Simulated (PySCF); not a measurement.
Dipole response of At²⁺ (astatine, charge +2)

[Xe] 4f14 5d10 6s2 6p3, high-spin 4S determinant. Calculation: PySCF 2.14, in ANO-RCC-VTZP; scalar relativity by spin-free X2C-1e. Coupled (time-dependent) response in atomic units; α is the mean over directions. The basis has no added diffuse functions, which lowers α and C₆.

```tsv
method	mean α (bohr³)	C₆ (like pair)	S(−4)
UHF	14.97	126.8	33.30
PBE	15.07	127.2	34.97
```

S(−4) is the Cauchy moment in α(ω) = α(0) + S(−4) ω² + …

α(iu) at PBE:

```csv
u (hartree),α(iu) (bohr³)
0,15.07
0.0500,14.99
0.100,14.73
0.200,13.81
0.300,12.54
0.500,9.838
0.750,7.167
1.00,5.397
1.50,3.433
2.00,2.430
3.00,1.440
5.00,0.6865
```

A single London oscillator, α(iu) = α/(1 + u²/ω²), gives C₆ = (3/4) ω α². Matching the computed C₆ needs ω = 4 × 127.2 / (3 × 15.07²) = 0.747 hartree.

For an ion, C₆ is the dispersion term alone; charge-induced terms of lower order in 1/R come first.

Spin-orbit coupling, which splits the p, d and f shells strongly at this Z, is absent. Spin-orbit coupling is strong in this species (close to jj coupling), so the high-spin LS determinant is a model state, not a physical level.
